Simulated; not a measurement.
Al(NMe3)Et3 (C9H24AlN), 35 atoms. Hardware: 4 threads of Arm Neoverse V1 on a shared host.

(1) How many basis functions does each of these runs have, and roughly what does it cost? PBE-D4/def2-SVP, charge 1 doublet, energy, from earlier orbitals; PBE-D4/def2-SVP, charge 0 triplet at the geometry of the charge 0 singlet, energy, from earlier orbitals; B97M-V/def2-SVP, charge 1 doublet at the geometry of the charge 0 singlet, energy, from earlier orbitals; PBE-D4/def2-SVP, charge 0 singlet, relaxation, 7 steps; r2SCAN-D4/def2-SVP, charge 0 triplet at the geometry of the charge 0 singlet, energy, from earlier orbitals; PBE0-D4/def2-SVP, charge 1 doublet at the geometry of the charge 0 singlet, energy; B97M-V/def2-TZVP, charge 0 singlet, energy, from earlier orbitals; PBE-D4/def2-SVP, charge 0 singlet, energy, from earlier orbitals; PBE-D4/def2-TZVP, charge 0 singlet, energy and forces, from earlier orbitals; HF/6-31G, charge 0 singlet, energy; PBE-D4/def2-SVP, charge 1 doublet, relaxation, 18 steps; PBE0-D4/def2-SVP, charge 0 triplet at the geometry of the charge 0 singlet, energy.

## Answers

(1) Other jobs shared the machine, so times can vary by a factor of up to 3. A dash marks memory too small to be measured apart from the calling script's.

| run | functions | fitting or Cholesky vectors | wall time | peak host memory (GiB) |
| --- | --- | --- | --- | --- |
| HF/6-31G, charge 0 singlet, energy | 151 | 2181 | 2.5 s | – |
| PBE-D4/def2-SVP, charge 0 singlet, energy, from earlier orbitals | 278 | 3179 | 7.5 s | – |
| PBE-D4/def2-SVP, charge 1 doublet, energy, from earlier orbitals | 278 | 3179 | 13 s | – |
| PBE-D4/def2-TZVP, charge 0 singlet, energy and forces, from earlier orbitals | 491 | 3090 | 18 s | 1.4 |
| PBE-D4/def2-SVP, charge 0 triplet at the geometry of the charge 0 singlet, energy, from earlier orbitals | 278 | 3179 | 20 s | – |
| PBE-D4/def2-SVP, charge 0 singlet, relaxation, 7 steps | 278 | 3179 | 41 s | – |
| B97M-V/def2-TZVP, charge 0 singlet, energy, from earlier orbitals | 491 | 3090 | 57 s | 1.7 |
| B97M-V/def2-SVP, charge 1 doublet at the geometry of the charge 0 singlet, energy, from earlier orbitals | 278 | 3179 | 65 s | 1.2 |
| PBE0-D4/def2-SVP, charge 1 doublet at the geometry of the charge 0 singlet, energy | 278 | 3212 | 65 s | 2 |
| r2SCAN-D4/def2-SVP, charge 0 triplet at the geometry of the charge 0 singlet, energy, from earlier orbitals | 278 | 3179 | 78 s | 1.7 |
| PBE0-D4/def2-SVP, charge 0 triplet at the geometry of the charge 0 singlet, energy | 278 | 3212 | 2.8 min | 2 |
| PBE-D4/def2-SVP, charge 1 doublet, relaxation, 18 steps | 278 | 3179 | 2.9 min | – |
